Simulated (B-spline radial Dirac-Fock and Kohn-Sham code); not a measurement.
Auger decay of the 2s hole in Cf⁵⁺

System: Cf⁵⁺, [Rn] 5f7, inside a Watson sphere of charge -5 and radius 1.8 Å (a model of the Madelung potential; inside it an electron's potential energy is raised by 40.0 eV).

Input file task.json (cfg lists n, l and occupation; rrms is the nuclear radius in fm):

```json
{"items": [{
  "Z": 98,
  "q": 5,
  "cfg": [[1, 0, 2], [2, 0, 2], [2, 1, 6], [3, 0, 2], [3, 1, 6], [3, 2, 10], [4, 0, 2], [4, 1, 6], [4, 2, 10], [4, 3, 14], [5, 0, 2], [5, 1, 6], [5, 2, 10], [5, 3, 7], [6, 0, 2], [6, 1, 6]],
  "A": 251,
  "rrms": 5.8435,
  "watson": [-5, 1.8],
  "do": ["binding", "quiet", "decay"],
  "holes": ["K", "L1", "L2", "L3", "M1", "M2", "M3", "M4", "M5", "N1", "N2", "N3", "N4", "N5", "N6", "N7"]
}]}
```

Launch: `python xray_run.py task.json out`

These are calculated numbers from a radial B-spline solver; the model is one-electron (LDA, Dirac) transition rates at Dirac-Fock energies. Kinetic energies are configuration averages from the vacuum level; the two-hole energies are estimated from single-hole states.

```tsv
transition	kinetic energy (eV)	width (meV)	share (%)
L1-L2N6	285.5	196	1.4
L1-L2N7	302.4	263	1.9
L1-L2O1	421.1	93.3	0.7
L1-L3M3	819.1	420	3.0
L1-L3M4	1435.6	3380	24.6
L1-L3M5	1685.9	4020	29.2
L1-L3N1	4191.5	252	1.8
L1-L3N2	4379.6	101	0.7
L1-L3N3	4722.3	115	0.8
L1-L3N4	5020.6	557	4.0
L1-L3N5	5084.1	645	4.7
L1-L3N6	5486.6	334	2.4
L1-L3N7	5503.7	395	2.9
L1-L3O4	5911.9	115	0.8
L1-L3O5	5925.8	131	1.0
L1-M1M1	12334.4	89.0	0.6
L1-M1M2	12763.6	189	1.4
L1-M1M3	14000.7	255	1.8
L1-M1M4	14621.1	182	1.3
L1-M1M5	14860.5	210	1.5
L1-M2M5	15267.1	93.2	0.7
L1-M4M5	17132.1	278	2.0
L1-M5M5	17373.5	70.1	0.5
L1-M1N3	17864.5	68.0	0.5
```

Coster-Kronig rates are the weakest part of this model and often come out 1.5 to 2.5 times too large. The listed channels hold 90 % of the non-radiative rate. Summed by principal shells, of 13.8 eV in all: LLM 56.8 %, LLN 20.8 %, LMM 10.4 %, LLO 5.0 %, LMN 4.7 %, LMO 1.0 %.
